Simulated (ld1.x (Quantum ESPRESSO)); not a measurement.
# Building the ultrasoft potential for Cd (PBE, scalar-relativistic).

ld1.x (Quantum ESPRESSO) 7.5 input, shortened:

```
&input
   title='Cd', zed=48., rel=1, dft='PBE', iswitch=3,
   config='[Kr] 4d10 5s2 5p0'
 /
 &inputp
   pseudotype=3, tm=.true., lloc=-1, rcloc=2.20,
   nlcc=.true.,
   which_augfun='PSQ', rmatch_augfun=1.00
 /
6
5S  1  0   2.00   0.00  1.75  2.30  0.0
5S  1  0   0.00   0.20  1.75  2.30  0.0
4P  2  1   6.00   0.00  1.30  1.60  0.0
5P  3  1   0.00   0.00  1.30  1.60  0.0
4D  3  2  10.00   0.00  1.00  1.20  0.0
4D  3  2   0.00  -0.15  1.00  1.20  0.0
 &test
   configts(1)='4p6 4d10 5s2 5p0'
 /
```

All-electron outer shells of the reference configuration (PBE, scalar-relativistic, ld1.x):

```csv
shell,level (eV),outermost node (bohr),outermost maximum (bohr)
3d,-393.64,–,0.27
4s,-105.92,0.43,0.79
4p,-66.97,0.43,0.84
4d,-11.73,0.42,0.98
5s,-5.66,1.07,2.35
5p,-1.18,1.20,3.33
```

Does this generation succeed?

No. ld1.x (Quantum ESPRESSO) 7.5 stopped with "chargeps: negative rho": the spherical valence density built from the smooth waves and the augmentation charge turned negative at some radius.

Timing: the calculation behind this lasted 0.74 s of wall time on one thread (processor not recorded).
